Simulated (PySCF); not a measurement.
A species of formula C9H12 has this rotational fingerprint, computed with PBE0-D3(BJ)/def2-SVP geometry optimisation, gas phase in PySCF 2.14.0:

| Item | Value |
| --- | --- |
| Rotational constants | A = 3177, B = 1237, C = 1159 MHz |
| Dipole components | \|μa\| = 0.44 D, \|μb\| = 0.09 D, \|μc\| = 0.38 D |
| Inertial defect | -131.51 u·Å² |
| κ | -0.92 |

Question: Which candidate fits, each taken in the one conformer that was computed?
A. `[CH2:1]=[C:2]([CH3:3])[C@@H:4]1[CH:5]=[CH:6][C@H:7]2[CH2:8][C@@H:9]12` with C1–C2–C4–C5 -122°
B. 1,2,3-trimethylbenzene (`Cc1cccc(C)c1C`)
C. `[CH2:1]=[CH:2][CH2:3][C:4]1=[CH:5][CH2:6][CH:7]=[CH:8][CH2:9]1` with C1–C2–C3–C4 118°, C2–C3–C4–C5 112°
D. `[CH:1]#[C:2][C:3]1([CH:4]=[CH2:5])[CH2:6][CH2:7][CH2:8][CH2:9]1` with C2–C3–C4–C5 -2°, C2–C3–C6–C7 -160°, C3–C6–C7–C8 29°, C6–C7–C8–C9 -5°, C7–C8–C9–C3 -21°
E. `[CH3:1][CH:2]([CH3:3])[c:4]1[cH:5][cH:6][cH:7][cH:8][cH:9]1` with C1–C2–C4–C5 -63°
F. `[CH3:1][CH2:2][c:3]1[cH:4][cH:5][cH:6][cH:7][c:8]1[CH3:9]` with C1–C2–C3–C4 -90°

Answer: A. It is C=C(C)[C@@H]1C=C[C@H]2C[C@H]21, a near-prolate asymmetric top, point group C1. The candidates at the same level (rigid rotor, commonest isotopes):

| SMILES | A (MHz) | B (MHz) | C (MHz) | μa (D) | μb (D) | μc (D) | Δ (u·Å²) | point group | rotor |
| --- | --- | --- | --- | --- | --- | --- | --- | --- | --- |
| CCc1ccccc1C | 2516 | 1429 | 991.2 | 0.60 | 0.24 | 0.04 | -44.69 | C1 | asymmetric top |
| Cc1cccc(C)c1C | 2217 | 1735 | 991.4 | 0.05 | 0.80 | 0.02 | -9.46 | near Cs | asymmetric top |
| C=C(C)[C@@H]1C=C[C@H]2C[C@H]21 | 3177 | 1237 | 1159 | 0.44 | 0.09 | 0.38 | -131.51 | C1 | near-prolate asymmetric top |
| C#CC1(C=C)CCCC1 | 2431 | 1363 | 1135 | 0.85 | 0.00 | 0.00 | -133.34 | near Cs | asymmetric top |
| CC(C)c1ccccc1 | 3356 | 1083 | 994.5 | 0.36 | 0.05 | 0.00 | -109.10 | Cs | near-prolate asymmetric top |
| C=CCC1=CCC=CC1 | 3687 | 963.1 | 822.0 | 0.07 | 0.13 | 0.03 | -46.98 | C1 | near-prolate asymmetric top |

`CCc1ccccc1C` has A 21 % too low; `C=CCC1=CCC=CC1` has C 29 % too low; `CC(C)c1ccccc1` has C 14 % too low; `C#CC1(C=C)CCCC1` has A 23 % too low; `Cc1cccc(C)c1C` has B 40 % too high. No structure here is proved a minimum.

Timing: 6 timed runs behind this (PBE0-D3(BJ)/def2-SVP geometry optimisation; inputs of 21 atoms) needed 73 s to 2.9 min of wall time each (median 84 s), on one thread (processor not recorded).
